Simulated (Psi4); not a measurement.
CH2Cl (SMILES [CH2-]Cl), charge -1, singlet, at a GFN2-xTB geometry (a gas-phase anion, which may not be bound at this level).

The Psi4 input:
```
memory 2 GB

molecule {
-1 1
C     0.00376299    0.16217920   -1.24958859
Cl   -0.00156201    0.00018286    0.61906895
H     0.88406358   -0.49140260   -1.51109367
H    -0.88008742   -0.48478128   -1.51554685
}

set {
  basis 6-311g**
}

energy('wb97x')
print_variables()
```

Predict the nuclear repulsion energy from Psi4 1.11 with WB97X/6-311G**.

42.3385 Eh

Predict the total energy from WB97X/6-311G**.

-499.4577 Eh

Predict the number of basis functions from WB97X/6-311G**.

56

A gas-phase anion may not be bound at this level; its values then depend on the basis.
